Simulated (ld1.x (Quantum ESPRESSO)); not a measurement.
PBE PAW dataset for Hf (Z = 72), non-relativistic all-electron reference.

Input for ld1.x (Quantum ESPRESSO) 7.5:

```
&input
   title='Hf', zed=72., rel=0, dft='PBE', iswitch=3,
   config='[Xe] 4f14 5d2 6s1.75 6p0.25',
   nld=3, rlderiv=3.70, eminld=-5.0, emaxld=5.0, deld=0.02
 /
 &inputp
   pseudotype=3, lpaw=.true., tm=.true., lloc=-1, rcloc=2.20,
   nlcc=.false.,
   which_augfun='BESSEL', rmatch_augfun=1.65,
   file_pseudopw='Hf.UPF', file_wfcaegen='ae.wfc', file_wfcncgen='nc.wfc', file_beta='beta', file_chi='chi', file_wfcusgen='us.wfc'
 /
6
6S  1  0   1.75   0.00  3.25  3.40  0.0
6S  1  0   0.00   0.25  3.25  3.40  0.0
5P  2  1   6.00   0.00  1.85  2.05  0.0
6P  3  1   0.25   0.00  1.85  2.05  0.0
5D  3  2   2.00   0.00  2.35  2.95  0.0
5D  3  2   0.00   0.45  2.35  2.95  0.0
 &test
   configts(1)='5p6 5d2 6s1.75 6p0.25'
 /
```

Command:

```bash
ld1.x < Hf.in > Hf.out
```

Output (shortened: banner, matrices, multipoles, cross overlaps and the repeated all-electron block are left out):

```
Program LD1 v.7.5
     --------------------------- All-electron run ----------------------------

     Hf

     atomic number is 72.00
     dft =PBE   lsd =0 sic =0 latt =0  beta=0.20 tr2=1.0E-14
     Exchange-correlation= PBE
                           (   1   4   3   4   0   0   0)
     mesh =1271 r(mesh) =  99.31870 a.u. xmin = -7.00 dx = 0.01250
     1 Ry =  13.60569312 eV

     n l     nl                  e(Ry)          e(Ha)          e(eV)
     1 0     1S 1( 2.00)     -4424.7491     -2212.3745    -60201.7780
     2 0     2S 1( 2.00)      -722.4793      -361.2397     -9829.8319
     2 1     2P 1( 6.00)      -691.5881      -345.7941     -9409.5358
     3 0     3S 1( 2.00)      -163.1815       -81.5908     -2220.1977
     3 1     3P 1( 6.00)      -148.9709       -74.4855     -2026.8526
     4 0     4S 1( 2.00)       -31.8708       -15.9354      -433.6244
     4 1     4P 1( 6.00)       -26.0131       -13.0065      -353.9260
     3 2     3D 1(10.00)      -122.4890       -61.2445     -1666.5480
     5 0     5S 1( 2.00)        -4.1130        -2.0565       -55.9597
     5 1     5P 1( 6.00)        -2.5043        -1.2522       -34.0732
     4 2     4D 1(10.00)       -15.3875        -7.6938      -209.3577
     4 3     4F 1(14.00)        -1.7481        -0.8741       -23.7844
     5 2     5D 1( 2.00)        -0.2928        -0.1464        -3.9838
     6 0     6S 1( 1.75)        -0.3361        -0.1681        -4.5729
     6 1     6P 1( 0.25)        -0.1215        -0.0607        -1.6527

     final scf error:  8.7E-15 reached in  30 iterations

     Etot =  -28649.900420 Ry,  -14324.950210 Ha, -389801.753122 eV

     Ekin =   28642.184203 Ry,   14321.092102 Ha,  389696.768644 eV
     Encl =  -68225.776284 Ry,  -34112.888142 Ha, -928258.975194 eV
     Eh   =   11519.811837 Ry,    5759.905918 Ha,  156735.024683 eV
     Exc  =    -586.120177 Ry,    -293.060088 Ha,   -7974.571255 eV

     normalization and overlap integrals

     s(1S/1S) =  1.000000  <r> =   0.0210  <r2> =    0.0006  r(max) =   0.0139
     s(2S/2S) =  1.000000  <r> =   0.0890  <r2> =    0.0093  r(max) =   0.0760
     s(2P/2P) =  1.000000  <r> =   0.0753  <r2> =    0.0069  r(max) =   0.0592
     s(3S/3S) =  1.000000  <r> =   0.2268  <r2> =    0.0586  r(max) =   0.2093
     s(3P/3P) =  1.000000  <r> =   0.2167  <r2> =    0.0543  r(max) =   0.1966
     s(4S/4S) =  1.000000  <r> =   0.5080  <r2> =    0.2910  r(max) =   0.4716
     s(4P/4P) =  1.000000  <r> =   0.5166  <r2> =    0.3033  r(max) =   0.4775
     s(3D/3D) =  1.000000  <r> =   0.1904  <r2> =    0.0424  r(max) =   0.1570
     s(5S/5S) =  1.000000  <r> =   1.2413  <r2> =    1.7335  r(max) =   1.1033
     s(5P/5P) =  1.000000  <r> =   1.3913  <r2> =    2.2003  r(max) =   1.2042
     s(4D/4D) =  1.000000  <r> =   0.5376  <r2> =    0.3349  r(max) =   0.4716
     s(4F/4F) =  1.000000  <r> =   0.6518  <r2> =    0.5431  r(max) =   0.4486
     s(5D/5D) =  1.000000  <r> =   2.3285  <r2> =    6.6951  r(max) =   1.6460
     s(6S/6S) =  1.000000  <r> =   3.7623  <r2> =   16.1227  r(max) =   3.1926
     s(6P/6P) =  1.000000  <r> =   5.1361  <r2> =   30.6438  r(max) =   4.0994

     ------------------------ End of All-electron run ------------------------

     --------------------- Generating PAW atomic setup --------------------

      Generating local potential from pseudized AE potential:
      Matching radius rcloc =   2.2000

      Local pseudo, rcloc= 2.222 Estimated cut-off energy=     5.06 Ry

      Computing core charge for PAW:

       r > 1.01 : true rho core
       r < 1.01 : rho core = a sin(br)/r    a=  19.57  b=   2.55

      Integrated core pseudo-charge :  11.76
      Wfc-us  6S rcutus= 3.398  Estimated cut-off energy=     3.94 Ry
      Wfc-us  6S rcutus= 3.398  Estimated cut-off energy=     5.08 Ry
      Wfc-us  5P rcutus= 2.061  Estimated cut-off energy=    19.87 Ry
      Wfc-us  6P rcutus= 2.061  Estimated cut-off energy=    35.92 Ry
      Wfc-us  5D rcutus= 2.925  Estimated cut-off energy=    13.58 Ry
      Wfc-us  5D rcutus= 2.925  Estimated cut-off energy=    22.74 Ry

     Required augmentation: BESSEL   radius:    1.650000
     Suggested rho cutoff for augmentation:  35.74 Ry

     Estimated PAW energy = -633.480429 Ryd

     ------------------- End of pseudopotential generation -------------------

     Computing logarithmic derivative in   3.68623
     Computing logarithmic derivative in   3.68623
     Computing the partial wave expansion
     R is outside the sphere for l=    0 j= 0.00
     R is outside the sphere for l=    0 j= 0.00
     R is outside the sphere for l=    1 j= 0.00
     R is outside the sphere for l=    1 j= 0.00
     R is outside the sphere for l=    2 j= 0.00
     R is outside the sphere for l=    2 j= 0.00

     ---------------------- Testing the pseudopotential ----------------------

     Hf

     atomic number is 72.00   valence charge is 10.00
     dft = SLA  PW   PBX  PBC   lsd =0 sic =0 latt =0  beta=0.20 tr2=1.0E-14
     mesh =1271 r(mesh) =  99.31870 xmin = -7.00 dx = 0.01250

     n l     nl             e AE (Ry)        e PS (Ry)    De AE-PS (Ry)
     2 1     5P   1( 6.00)       -2.50433       -2.50433       -0.00000
     3 2     5D   1( 2.00)       -0.29280       -0.29280       -0.00000
     1 0     6S   1( 1.75)       -0.33610       -0.33609       -0.00001
     3 1     6P   1( 0.25)       -0.12147       -0.12146       -0.00001

     eps = 8.1E-15  iter =  7

     Etot =  -28649.900420 Ry,  -14324.950210 Ha, -389801.753122 eV
     Etotps =  -633.480401 Ry,    -316.740201 Ha,   -8618.939939 eV

     Ekin =     130.988578 Ry,      65.494289 Ha,    1782.190394 eV
     Encl =    -224.928835 Ry,    -112.464417 Ha,   -3060.312702 eV
     Ehrt =      46.579993 Ry,      23.289997 Ha,     633.753094 eV
     Ecxc =    -586.120138 Ry,    -293.060069 Ha,   -7974.570726 eV

     ---------------------- End of pseudopotential test ----------------------
```

Note: ghost state, extra bound levels that the all-electron valence spectrum of the same l lacks: s at -32.3 eV. A true bound ghost makes a file unfit for plane-wave use.

Generation and configuration tests took about 3.5 s on one core of a shared server CPU.
